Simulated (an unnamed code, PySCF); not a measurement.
Positional isomers: benzothiophene ethynyl+boryl. All species are isolated molecules in the gas phase. One relaxed conformer stands for each flexible species; it need not be the lowest. Strings in code marks are SMILES. Quantity: electronic energy of isomers of C10H7BS relative to `Bc1cc2c(C#C)cccc2s1` (H–B–C–S torsion 0°). Level 1: PBE-D3(BJ)/def2-TZVP // PBE0-D3(BJ)/def2-SVP (PySCF). Level 2: frozen-core CCSD(T)/cc-pVDZ // PBE0-D3(BJ)/def2-SVP (unnamed code).

| case | level 1 (kcal/mol) | level 2 (kcal/mol) |
|---|---|---|
| `Bc1cc2cccc(C#C)c2s1` (H–B–C–S torsion 180°) | 0.4 | 0.3 |
| `Bc1cc2cc(C#C)ccc2s1` (H–B–C–S torsion 0°) | 0.8 | 0.6 |
| `Bc1c(C#C)sc2ccccc12` (H–B–C–C torsion 180°) | 2.3 | 2.6 |
| `Bc1c(C#C)ccc2ccsc12` (H–B–C–C torsion 180°) | 6.5 | 5.8 |
| `Bc1cc2ccsc2cc1C#C` (H–B–C–C torsion 180°) | 6.6 | withheld |
| `Bc1c(C#C)ccc2sccc12` (H–B–C–C torsion 180°) | 7.2 | 6.4 |

Task: Fit level 2 = a + b·x to the 5 complete rows by least squares, with x = level 1 in kcal/mol. Give a, b and the rms residual, and predict the withheld value.

Result: Means of the 5 rows: x̄ = 3.44, ȳ = 3.14 kcal/mol. Σ(x − x̄)² = 41.012 and Σ(x − x̄)(y − ȳ) = 36.352, so b = 0.886 and a = ȳ − b·x̄ = 0.09 kcal/mol. The rms residual is 0.24 kcal/mol. At x = 6.6 the line gives 5.9 kcal/mol. The run for `Bc1cc2ccsc2cc1C#C` (H–B–C–C torsion 180°) gave 5.5 kcal/mol, so the line is off by 0.4 kcal/mol, within twice the rms residual.

Codes: unnamed code, PySCF.
